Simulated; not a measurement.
Reactions of `COC(F)[SeH]`.

Calculated with an electronic-structure code (gas phase, PBE0-D4/def2-TZVP geometries, no zero-point term in ΔE). CCSD(T)/CBS is the MP2 limit (def2-TZVPP, def2-QZVPP) plus CCSD(T) − MP2 in def2-TZVPP, frozen cores. This one scheme is used for every species. DFT in def2-TZVPP. def2 core potentials past Kr. For Ge, Se, Te outer-core shells are correlated without core-valence functions, which leaves a few kJ/mol of doubt a bond. Scalar relativity is left out up to krypton. One conformer a species, not always the lowest.

```csv
reaction,CCSD(T)/CBS(def2) (kcal/mol)
`COC(F)[SeH]` + NH₃ → `NC(F)[SeH]` + CH₃OH,1.6
`COC(F)[SeH]` + H₂Te → `COC(F)[TeH]` + H₂Se,?
`COC(F)[SeH]` + `NB(F)[SiH2]Cl` → `CNB(F)[SiH2]Cl` + `OC(F)[SeH]`,-5.3
`COC(F)[SeH]` + PH₃ → `P[SeH]` + `COCF`,-16.4
`COC(F)[SeH]` + `N[SiH2]F` → `N[SiH](F)[SeH]` + `COCF`,-27.7
`COC(F)[SeH]` + `[AlH2][CH2]Cl` → `Cl[CH2][AlH][SeH]` + `COCF`,-45.6
`COC(F)[SeH]` + `C[O][GeH3]` → `C[O][GeH2][SeH]` + `COCF`,-29.7
`COC(F)[SeH]` + `COB(O)O` → `COB(O)OC` + `OC(F)[SeH]`,?
`COC(F)[SeH]` + `B1O[SiH2]1` → `[SeH][SiH]1BO1` + `COCF`,?
```

(1) Fill in the missing values. (An estimate is asked.)

Largest T1 diagnostic: 0.017, for `B1O[SiH2]1`.

## Answers

(1) The program gave: `COC(F)[SeH]` + H₂Te → `COC(F)[TeH]` + H₂Se: -0.9 kcal/mol; `COC(F)[SeH]` + `COB(O)O` → `COB(O)OC` + `OC(F)[SeH]`: +1.3 kcal/mol; `COC(F)[SeH]` + `B1O[SiH2]1` → `[SeH][SiH]1BO1` + `COCF`: -29.9 kcal/mol.

Wall-clock times of runs on species here (3 to 13 atoms): PBE0-D4/def2-TZVPP single point (23 runs), 0.25 to 12 s each on 2 to 4 threads, plus one NVIDIA H100 GPU for one of the runs; PBE0-D4/def2-TZVP vibrational analysis (18 runs), 1.5 s to 5.5 min each on 2 to 4 threads. They ran on various AMD EPYC, Arm Neoverse and Intel Xeon processors (where recorded). Some hosts and some GPUs were shared, so the times are rough. The program was a development build.
